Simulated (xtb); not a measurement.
C2H4O2, triplet, geometry from GFN2-xTB (a higher spin typed on purpose: for a closed-shell molecule this is an excited state), atoms displaced at random by about 0.06 Å a coordinate; GFN2-xTB in xtb.

This input is right and runs as meant.

Here is a job for xtb.
```
$ xtb mol.xyz --gfn 2 --chrg 0 --uhf 2 --ohess --json

# file mol.xyz
8

C     -1.35560600    -0.11433250     0.49688779
O     -0.23524075    -0.80102124     0.08717939
C      0.93337858     0.00397268    -0.02984724
O      1.01104529     1.02881396    -0.66511507
H     -1.60744648     0.57127970    -0.43551012
H     -2.14201459    -1.05775696     0.19225148
H     -1.50881660     0.17646524     1.31964202
H      1.31853095     0.26250385     0.93114728
```

It converges to -14.27106 Eh.

Edit:
```diff
-$ xtb mol.xyz --gfn 2 --chrg 0 --uhf 2 --ohess --json
+$ xtb mol.xyz --gfn 2 --chrg 0 --uhf 2 --ohess --solvent --json
```

Predict the outcome of the edited job.

An option is misspelt. The program ignores the option; the run is otherwise unchanged.

Edit:
```diff
-$ xtb mol.xyz --gfn 2 --chrg 0 --uhf 2 --ohess --json
+$ xtb mol.xyz --gfn 3 --chrg 0 --uhf 2 --ohess --json
```

What does the program do after this edit?

--gfn 3 names no method. The program accepts it and gives the same energy as the correct input, -14.27106 Eh, so here the slip does no harm.

Edit:
```diff
-$ xtb mol.xyz --gfn 2 --chrg 0 --uhf 2 --ohess --json
+$ xtb mol.xyz --gfn 2 --chrg 0 --uhf 2 --hess --json
```

What does the program do after this edit?

--hess was run on a geometry that wasn't optimised. The run ends without an error, but with the wrong result: -14.19547 Eh against -14.27106 Eh for the correct input (47.43 kcal/mol). Signs: gap 5.84 eV in place of 8.86 eV; gradient norm 0.434 Eh/bohr in place of 0.000 Eh/bohr.
